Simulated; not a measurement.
Results of a calculation; reference values are marked as such.
Fr7+, configuration [Hg].

Code: a radial shooting solver on a logarithmic mesh with Libxc functionals. Model: scalar-relativistic Kohn-Sham, r2SCAN, spin-polarised, spherical densities, finite nucleus; meta-GGA in the generalised Kohn-Sham scheme; Fermi nuclear charge, rms radius 5.6951 fm.

Energy parts (hartree):
total: -24240.5762
kinetic: 27887.4668
electron-nucleus: -60624.8503
Hartree: 8922.5317
exchange-correlation: -425.7244

Orbitals (lengths in bohr, moments of r in powers of bohr; r(max) is where P^2 peaks; r(90%) holds 90 % of the orbital's charge):
| orbital | occ. | eigenvalue (hartree) | <r^4> | r(max) | <1/r> | r(90%) |
|---|---|---|---|---|---|---|
| 1s | 2 | -3730.531 | 2.627e-07 | 0.008953 | 111.3 | 0.0273 |
| 2s | 2 | -686.2342 | 0.00003692 | 0.05251 | 26.23 | 0.0970 |
| 2p | 6 | -580.6733 | 0.00003198 | 0.04426 | 22.51 | 0.0935 |
| 3s | 2 | -172.0818 | 0.001308 | 0.1482 | 9.714 | 0.235 |
| 3p | 6 | -142.2126 | 0.001506 | 0.1496 | 8.648 | 0.244 |
| 3d | 10 | -113.9416 | 0.001161 | 0.1222 | 8.063 | 0.230 |
| 4s | 2 | -44.24301 | 0.02736 | 0.3316 | 4.207 | 0.501 |
| 4p | 6 | -34.42623 | 0.03718 | 0.3516 | 3.751 | 0.541 |
| 4d | 10 | -23.72044 | 0.04820 | 0.3559 | 3.382 | 0.580 |
| 4f | 14 | -12.12049 | 0.06399 | 0.3149 | 3.020 | 0.621 |
| 5s | 2 | -11.30089 | 0.5607 | 0.7045 | 1.835 | 1.06 |
| 5p | 6 | -8.39680 | 0.9239 | 0.7817 | 1.590 | 1.21 |
| 5d | 10 | -5.13467 | 2.041 | 0.9014 | 1.296 | 1.48 |
| 6s | 2 | -3.76553 | 11.00 | 1.508 | 0.8242 | 2.24 |

The highest occupied level is 6s at -102.47 eV. Summed over all electrons, <r^2> = 29.46 bohr^2, which gives a Langevin (diamagnetic) susceptibility term of -23.3 x 10^-6 cm^3/mol. The electron density at the nucleus is 4.458e+06 e/bohr^3 (large components only). The density falls to 0.001 e/bohr^3 at r = 2.85 bohr. For comparison, the ionisation energy in NIST's Atomic Spectra Database is 106 eV (theoretical). In exact Kohn-Sham theory the highest level is minus the ionisation energy, but local and semilocal functionals leave it too shallow, through self-interaction and a potential that decays too fast; potentials with the right tail come closer.

Beside tabulated values, note that scalar-relativistic runs lack spin-orbit coupling.

The calculation behind this took 0.28 s of wall time on one thread (processor not recorded).
